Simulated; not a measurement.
Reactions of `C=N[SiH2]N[SiH3]`.

Computed with an electronic-structure code on PBE0-D4/def2-TZVP structures; ΔE is electronic, products minus reactants. CBS: MP2 limit from def2 TZ/QZ plus the TZ coupled-cluster correction, frozen cores. This one scheme is used for every species. DFT in def2-TZVPP. B3LYP here is the variant with VWN-RPA as its local correlation; programs differ in this. def2 core potentials past Kr. For Sb outer-core shells are correlated without core-valence functions, which leaves a few kJ/mol of doubt a bond. One conformer a species, not always the lowest.

| reaction | CCSD(T)/CBS(def2) (kcal/mol) |
| --- | --- |
| `C=N[SiH2]N[SiH3]` + `N[SiH](Cl)Cl` → `C=N[SiH2]Cl` + `N[SiH](Cl)N[SiH3]` | -4.9 |
| `C=N[SiH2]N[SiH3]` + HCl → `[SiH3]N[SiH2]Cl` + `C=N` | ? |
| `C=N[SiH2]N[SiH3]` + `NBO` → `NBO[SiH3]` + `C=N[SiH2]N` | -8.1 |
| `C=N[SiH2]N[SiH3]` + `N=CBO` → `N=C([SiH3])BO` + `C=N[SiH2]N` | 18.5 |
| `C=N[SiH2]N[SiH3]` + `C#CNC` → `C=N[SiH2]NC` + `C#CN[SiH3]` | ? |
| `C=N[SiH2]N[SiH3]` + `CNCN` → `CNC(N)[SiH3]` + `C=N[SiH2]N` | 18.7 |
| `C=N[SiH2]N[SiH3]` + `[NH2][SbH][OH]` → `[OH][SbH][NH][SiH3]` + `C=N[SiH2]N` | -1.8 |
| `C=N[SiH2]N[SiH3]` + `[CH3][SbH][OH]` → `[OH][SbH][CH2][SiH3]` + `C=N[SiH2]N` | 11.6 |
| `C=N[SiH2]N[SiH3]` + `CCO` → `CCO[SiH3]` + `C=N[SiH2]N` | ? |
| `C=N[SiH2]N[SiH3]` + `N#C[SiH2]Cl` → `N#C[SiH2]N[SiH3]` + `C=N[SiH2]Cl` | -4.4 |

Question: Fill in the missing values. (An estimate is asked.)

Answer: The calculation gave: `C=N[SiH2]N[SiH3]` + HCl → `[SiH3]N[SiH2]Cl` + `C=N`: -15.1 kcal/mol; `C=N[SiH2]N[SiH3]` + `C#CNC` → `C=N[SiH2]NC` + `C#CN[SiH3]`: +3.7 kcal/mol; `C=N[SiH2]N[SiH3]` + `CCO` → `CCO[SiH3]` + `C=N[SiH2]N`: -7.9 kcal/mol.

Largest T1 diagnostic: 0.014, for `[NH2][SbH][OH]`.

Wall-clock times of runs on species here (2 to 15 atoms): PBE0-D4/def2-TZVPP single point (25 runs), 0.2 to 4.9 s each; PBE0-D4/def2-TZVP vibrational analysis (21 runs), 1.5 s to 3.5 min each. They ran on 2 to 4 threads of various AMD EPYC, Arm Neoverse and Intel Xeon processors (where recorded). Some hosts were shared, so the times are rough. The program was a development build.
